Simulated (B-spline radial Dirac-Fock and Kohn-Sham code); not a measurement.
# Es 5f7/2: cross section and angular parameters

System: neutral einsteinium in the configuration [Rn] 5f11 7s2; threshold 8.85 eV (orbital energy of the model). The computed values come from a radial B-spline solver: Dirac-Hartree-Slater photoionisation with a Latter tail; cross sections with all multipoles, angular parameters from the dipole term and its interference with E2.

For linearly polarised light dσ/dΩ = σ/(4π) [1 + β P₂(cos θ) + (δ + γ cos²θ) sin θ cos φ], with θ from the polarisation vector and φ the angle between the beam and the projection of the electron momentum on the plane normal to the polarisation.

| hν (eV) | σ (kb) | β | γ | δ |
| --- | --- | --- | --- | --- |
| 50.4 | 9190 | 0.391 | 0.001 | 0.009 |
| 59.8 | 10700 | 0.338 | 0.001 | 0.009 |
| 68.7 | 11500 | 0.326 | 0.000 | 0.010 |
| 79.5 | 11700 | 0.340 | 0.000 | 0.010 |
| 80 | 11700 | 0.341 | 0.000 | 0.010 |
| 89.5 | 10900 | 0.373 | -0.001 | 0.009 |
| 92.9 | 10500 | 0.387 | -0.002 | 0.009 |
| 100 | 9490 | 0.422 | -0.003 | 0.009 |
| 135 | 3960 | 0.674 | -0.017 | 0.007 |
| 182 | 655 | 1.250 | -0.106 | 0.008 |
| 199 | 300 | 1.556 | -0.197 | 0.017 |
| 200 | 286 | 1.575 | -0.204 | 0.018 |
| 266 | 46.2 | -0.869 | -0.336 | 0.130 |
| 301 | 89.3 | -0.777 | -0.009 | 0.054 |
| 523 | 200 | 0.407 | 0.028 | -0.005 |
| 790 | 134 | 0.775 | -0.028 | 0.003 |
| 817 | 128 | 0.797 | -0.030 | 0.004 |
| 916 | 106 | 0.867 | -0.035 | 0.010 |
| 1486.9 | 39.0 | 1.062 | 0.028 | 0.038 |
| 1610 | 32.2 | 1.081 | 0.053 | 0.044 |
| 2000 | 18.5 | 1.113 | 0.145 | 0.061 |
| 2984.4 | 5.94 | 1.114 | 0.398 | 0.100 |
| 5300 | 0.929 | 1.018 | 0.910 | 0.184 |
| 5720 | 0.713 | 1.000 | 0.987 | 0.199 |
| 5930 | 0.628 | 0.991 | 1.024 | 0.207 |
| 5960 | 0.617 | 0.990 | 1.029 | 0.208 |
| 6000 | ? | ? | ? | ? |
| 6440 | 0.469 | 0.969 | 1.110 | 0.225 |
| 12700 | 0.0355 | 0.766 | 1.804 | 0.437 |
| 15000 | 0.0181 | 0.713 | 1.955 | 0.510 |

Problem. Give the values at 6000 eV.

Solution. σ = 0.603 kb, β = 0.988, γ = 1.036, δ = 0.209.
